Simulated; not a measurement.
One change: `C#C[SiH](F)OC` becomes `CO[SiH](F)S[SiH2]Cl`.

PBE0-D4/def2-TZVP geometries, multiplicity 1. Each molecule was computed in one conformer, which needn't be the lowest.

```
                                        property  `C#C[SiH](F)OC`
size of the dipole moment (B3LYP/def2-TZVPP) / D             2.12
  size of the dipole moment (PBE/def2-TZVPP) / D             2.03
           HOMO–LUMO gap (B3LYP/def2-TZVPP) / eV             7.70
             LUMO energy (B3LYP/def2-TZVPP) / eV            -0.62
            HOMO–LUMO gap (PBE0/def2-TZVPP) / eV             8.16
           HOMO energy (ωB97M-V/def2-TZVPP) / eV           -10.89
```

Q: What does the change do to each property? (Best estimate.)

A: the program gave:
```json
{"property": "size of the dipole moment (B3LYP/def2-TZVPP) / D", "`CO[SiH](F)S[SiH2]Cl`": "1.46", "shift": "-0.66"}
{"property": "size of the dipole moment (PBE/def2-TZVPP) / D", "`CO[SiH](F)S[SiH2]Cl`": "1.45", "shift": "-0.58"}
{"property": "HOMO–LUMO gap (B3LYP/def2-TZVPP) / eV", "`CO[SiH](F)S[SiH2]Cl`": "7.46", "shift": "-0.24"}
{"property": "LUMO energy (B3LYP/def2-TZVPP) / eV", "`CO[SiH](F)S[SiH2]Cl`": "-0.33", "shift": "0.29"}
{"property": "HOMO–LUMO gap (PBE0/def2-TZVPP) / eV", "`CO[SiH](F)S[SiH2]Cl`": "7.92", "shift": "-0.24"}
{"property": "HOMO energy (ωB97M-V/def2-TZVPP) / eV", "`CO[SiH](F)S[SiH2]Cl`": "-10.24", "shift": "0.65"}
```

With PBE0 the HOMO rises by 0.51 eV and the LUMO rises by 0.27 eV, so the gap narrows by about 0.24 eV. PBE moves the HOMO by 0.35 eV and ωB97M-V by 0.65 eV. Dipoles are sizes alone; their direction can turn.

B3LYP here is the variant with VWN-RPA as its local correlation; programs differ in this.

Positive LUMOs are unbound, so they and the gaps depend on the basis.

Wall times of runs on species here (11 to 13 atoms): PBE0-D4/def2-TZVPP single point (2 runs), 3.5 to 8.5 s each on 2 to 4 threads, plus one NVIDIA H100 GPU for one of the runs; PBE0-D4/def2-TZVP vibrational analysis, 3.2 min on 4 threads. They ran on AMD EPYC 7R13 or Arm Neoverse V1. The hosts and some GPUs were shared, and the program was a development build.
